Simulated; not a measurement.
Reactions of `CC(Cl)=[CH][AlH2]`.

Program: an electronic-structure code. Geometries: PBE0-D4/def2-TZVP. ΔE: electronic, gas phase. CCSD(T)/CBS is the MP2 limit (def2-TZVPP, def2-QZVPP) plus CCSD(T) − MP2 in def2-TZVPP, frozen cores. This one scheme is used for every species. Double bonds are as drawn, so ΔE can hold a change between cis and trans. DFT in def2-TZVPP. Each species was taken in one conformer, which may not be the lowest. Close contacts that the SMILES don't draw, and that count in the energies: Cl···Al 2.57 Å in `O[Si](F)([AlH2])CCl`; F···Al 2.07 Å in `C[CH]([AlH2])[SiH2]F`.

```json
{"reaction": "`C/C(Cl)=[CH]\\[AlH2]` + `BOC` → `BO[CH2][AlH2]` + `C=C(C)Cl`", "CCSD(T)/CBS(def2) (kcal/mol)": "?"}
{"reaction": "`C/C(Cl)=[CH]\\[AlH2]` + `O=CF` → `CC(=O)F` + `[AlH2]/[CH]=C/Cl`", "CCSD(T)/CBS(def2) (kcal/mol)": "?"}
{"reaction": "`C/C(Cl)=[CH]\\[AlH2]` + `N[SiH2]S` → `N[SiH2][S][AlH2]` + `C=C(C)Cl`", "CCSD(T)/CBS(def2) (kcal/mol)": "-27.6"}
{"reaction": "`C/C(Cl)=[CH]\\[AlH2]` + `O[SiH2][AlH2]` → `[AlH2][O][SiH2][AlH2]` + `C=C(C)Cl`", "CCSD(T)/CBS(def2) (kcal/mol)": "-34.7"}
{"reaction": "`C/C(Cl)=[CH]\\[AlH2]` + `O[Si](F)(F)CCl` → `O[Si](F)([AlH2])CCl` + `C/C(Cl)=C/F`", "CCSD(T)/CBS(def2) (kcal/mol)": "62.5"}
{"reaction": "`C/C(Cl)=[CH]\\[AlH2]` + `CB(F)F` → `C[B](F)[AlH2]` + `C/C(Cl)=C/F`", "CCSD(T)/CBS(def2) (kcal/mol)": "?"}
{"reaction": "`C/C(Cl)=[CH]\\[AlH2]` + `CC[SiH2]F` → `C[CH]([AlH2])[SiH2]F` + `C=C(C)Cl`", "CCSD(T)/CBS(def2) (kcal/mol)": "-0.3"}
{"reaction": "`C/C(Cl)=[CH]\\[AlH2]` + H–F → `C/C(Cl)=C/F` + `[AlH3]`", "CCSD(T)/CBS(def2) (kcal/mol)": "27.4"}
{"reaction": "`C/C(Cl)=[CH]\\[AlH2]` + `FCCl` → `F[CH2][AlH2]` + `C/C(Cl)=C\\Cl`", "CCSD(T)/CBS(def2) (kcal/mol)": "12.1"}
{"reaction": "`C/C(Cl)=[CH]\\[AlH2]` + `C[SiH2]BN` → `C[SiH2]B[NH][AlH2]` + `C=C(C)Cl`", "CCSD(T)/CBS(def2) (kcal/mol)": "-13.3"}
```

Task: Fill in the missing values. (Best estimate.)

Result: the program gave: `C/C(Cl)=[CH]\[AlH2]` + `BOC` → `BO[CH2][AlH2]` + `C=C(C)Cl`: +9.6 kcal/mol; `C/C(Cl)=[CH]\[AlH2]` + `O=CF` → `CC(=O)F` + `[AlH2]/[CH]=C/Cl`: -4.4 kcal/mol; `C/C(Cl)=[CH]\[AlH2]` + `CB(F)F` → `C[B](F)[AlH2]` + `C/C(Cl)=C/F`: +74.9 kcal/mol.

Largest T1 diagnostic: 0.016, for `O=CF`.

Wall-clock times of runs on species here (2 to 14 atoms): PBE0-D4/def2-TZVPP single point (25 runs), 0.15 to 6 s each on 2 to 4 threads; MP2/def2-QZVPP single point (19 runs), 5 to 38 s each on 2 to 4 threads; PBE0-D4/def2-TZVP relaxation (24 runs), 0.76 s to 3.4 min each on 2 to 4 threads, plus one NVIDIA H100 GPU for 2 of the runs; PBE0-D4/def2-TZVP vibrational analysis (21 runs), 1.2 s to 4.8 min each on 2 to 4 threads, plus one NVIDIA H100 GPU for one of the runs. They ran on various AMD EPYC, Arm Neoverse and Intel Xeon processors (where recorded). Some hosts and some GPUs were shared, and the program was a development build.
